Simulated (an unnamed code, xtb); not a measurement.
# Relative energy of two structures of BBrGeH2Si

Structure X is a singlet given by its coordinates and structure Y is a singlet given by its coordinates. Both are isolated molecules in the gas phase, relaxed with PBE0-D3(BJ)/def2-SVP.

X (Å):

```yaml
atoms:
  - { symbol: B, position_ang: [0.8898, -0.3436, 0.3896] }
  - { symbol: Br, position_ang: [-0.1000, -0.0632, 3.4276] }
  - { symbol: Ge, position_ang: [-0.2688, -1.7057, 1.5125] }
  - { symbol: Si, position_ang: [1.9694, -0.0860, 1.9749] }
  - { symbol: H, position_ang: [-0.3948, -0.2074, 0.3867] }
  - { symbol: H, position_ang: [1.2999, -0.6433, -0.7077] }
```

Close contacts (Å): B1–Ge3 2.11, B1–Si4 1.94, Br2–Ge3 2.53, Br2–Si4 2.53, B1–H5 1.29, B1–H6 1.21, Ge3–H5 1.88.

Y (Å):

```csv
atom,x (Å),y (Å),z (Å)
B,-1.0417,0.2090,0.1106
Br,-2.4960,1.3573,-0.7040
Ge,-3.1593,0.3466,1.6230
Si,-1.8501,-1.3925,0.7950
H,0.0333,0.7470,0.0855
H,-1.0832,-2.2556,1.7570
```

Close contacts (Å): B1–Br2 2.02, B1–Si4 1.92, Br2–Ge3 2.62, Ge3–Si4 2.33, B1–H5 1.20, Si4–H6 1.50.

Energies in hartree; the thermal terms are from PBE0-D3(BJ)/def2-SVP harmonic frequencies (ideal gas, rigid rotor, one conformer each, 298.15 K, 1 atm) and include the zero-point energy:

```
                               X            Y
E, CCSD(T)/def2-SVP  −4962.497685  −4962.501240
    E, MP2/def2-SVP  −4962.449088  −4962.454559
  E, MP2/def2-TZVPP  −4963.263721  −4963.267354
  zero-point energy      0.022372      0.022115
       H(298 K) − E      0.029194      0.028864
       G(298 K) − E     −0.009280     −0.009342
```

Q: Correct the CCSD(T) difference for the basis set by the MP2 change, then work out ΔE, ΔE₀, ΔH and ΔG for X → Y in kJ/mol (1 Eh = 2625.50 kJ/mol) and the equilibrium ratio [Y]/[X].

A: 1. Differences Y − X: CCSD(T) −0.003555, MP2 in the small set −0.005471, MP2 in the large set −0.003633 Eh.
2. ΔE = −0.003555 + (−0.003633 − (−0.005471)) = −0.001717 Eh = −4.51 kJ/mol.
3. ΔE₀ = ΔE + ΔZPE = −0.001717 + (−0.000257) Eh = −5.18 kJ/mol.
4. ΔH = ΔE + (−0.000330) Eh = −5.37 kJ/mol.
5. ΔG = ΔE + (−0.000062) Eh = −4.67 kJ/mol, so ΔS = (ΔH − ΔG)/T = −2.4 J/(mol K).
6. kT = 0.9442 mEh, so K = [Y]/[X] = exp(−ΔG/kT) = exp(+1.88) ≈ 6.6.

Structure Y is favoured at this temperature. An error of 4 kJ/mol in ΔG would change K by a factor of 5. Mirror images and further conformers aren't counted.

Other levels gave ΔE = −5.5 (PBE0-D3(BJ)/def2-SVP); −4.3 (HF/def2-SVP); −14.4 (MP2/def2-SVP); −9.3 (CCSD(T)/def2-SVP) kJ/mol. The correlated steps freeze 24 core orbitals; the filled d shell of Br and Ge is correlated, in a basis made for valence electrons. Programs: unnamed code.

Hardware: 2 threads of Intel Xeon Platinum 8375C (Ice Lake). The unnamed code was a development build.
